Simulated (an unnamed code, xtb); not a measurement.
Two isomers of C2HOSi−

Structure a: `[C-]#C[SiH]=O`, a singlet. Structure b: `O=C=C=[SiH-]`, a singlet. Both are isolated ions in the gas phase, relaxed with r2SCAN-D4/def2-SVPD.

a (Å):

```yaml
atoms:
  - { symbol: C, position_ang: [-3.2704, -1.0878, 1.3005] }
  - { symbol: C, position_ang: [-2.4016, -0.4023, 0.6855] }
  - { symbol: O, position_ang: [-0.6552, 1.8057, -0.4510] }
  - { symbol: Si, position_ang: [-1.1163, 0.3250, -0.2582] }
  - { symbol: H, position_ang: [-0.3209, -0.7003, -1.0185] }
```

b (Å):

```yaml
atoms:
  - { symbol: C, position_ang: [-2.6647, -0.6597, 0.4756] }
  - { symbol: C, position_ang: [-1.6194, -0.0359, 0.0769] }
  - { symbol: O, position_ang: [-3.6527, -1.2794, 0.7875] }
  - { symbol: Si, position_ang: [-0.2432, 1.0670, 0.1606] }
  - { symbol: H, position_ang: [0.3530, 0.8638, -1.2750] }
```

Energies in hartree; the thermal terms are from r2SCAN-D4/def2-SVPD harmonic frequencies (ideal gas, rigid rotor, one conformer each, 298.15 K, 1 atm) and include the zero-point energy:

```
                               a           b
E, CCSD(T)/def2-SVPD  −440.449023  −440.448484
    E, MP2/def2-SVPD  −440.407719  −440.403211
  E, MP2/def2-TZVPPD  −440.792499  −440.777631
   zero-point energy     0.018347     0.018675
        H(298 K) − E     0.024169     0.024399
        G(298 K) − E    −0.009304    −0.008607
```

Q: Correct the CCSD(T) difference for the basis set by the MP2 change, then work out ΔE, ΔE₀, ΔH and ΔG for a → b in kcal/mol (1 Eh = 627.51 kcal/mol) and the equilibrium ratio [b]/[a].

A: 1. Differences b − a: CCSD(T) +0.000539, MP2 in the small set +0.004508, MP2 in the large set +0.014868 Eh.
2. ΔE = +0.000539 + (+0.014868 − (+0.004508)) = +0.010899 Eh = +6.84 kcal/mol.
3. ΔE₀ = ΔE + ΔZPE = +0.010899 + (+0.000328) Eh = +7.05 kcal/mol.
4. ΔH = ΔE + (+0.000230) Eh = +6.98 kcal/mol.
5. ΔG = ΔE + (+0.000697) Eh = +7.28 kcal/mol, so ΔS = (ΔH − ΔG)/T = −4.1 J/(mol K).
6. kT = 0.9442 mEh, so K = [b]/[a] = exp(−ΔG/kT) = exp(−12.28) ≈ 4.6 × 10^−6.

The sums favour a, but ΔE leans on the basis-set step (CCSD(T) alone has the other sign or is under 1 kcal/mol), so the order isn't settled. An error of 1 kcal/mol in ΔG would change K by a factor of 5.4. The basis-set step is large, which makes the value less sure. CCSD(T)/def2-SVPD found them nearly level. HF/STO-3G, r2SCAN-D4/def2-SVPD//GFN2-xTB, r2SCAN-D4/def2-SVPD gave ΔE the other sign. Large T1 diagnostics make the coupled-cluster value less sure. Mirror images and further conformers aren't counted.

As drawn, b has 1 C=O, 1 C=C, 1 C=Si in place of 1 C≡C, 1 C–Si, 1 O=Si.

Other levels gave ΔE = +24.9 (GFN2-xTB); −28.9 (HF/STO-3G, GFN2-xTB geometries); −6.2 (r2SCAN-D4/def2-SVPD//GFN2-xTB); −6.8 (r2SCAN-D4/def2-SVPD); +1.2 (HF/def2-SVPD); +2.8 (MP2/def2-SVPD); +0.3 (CCSD(T)/def2-SVPD) kcal/mol. The correlated steps freeze 8 core orbitals. Programs: unnamed code, xtb 6.7.1.

Wall-clock times with 5 atoms in the input: unnamed code (12 runs), 0.1 to 58 s each. They ran on one thread of Arm Neoverse V2. The times give a sense of scale. The hosts were shared, and the unnamed code was a development build.
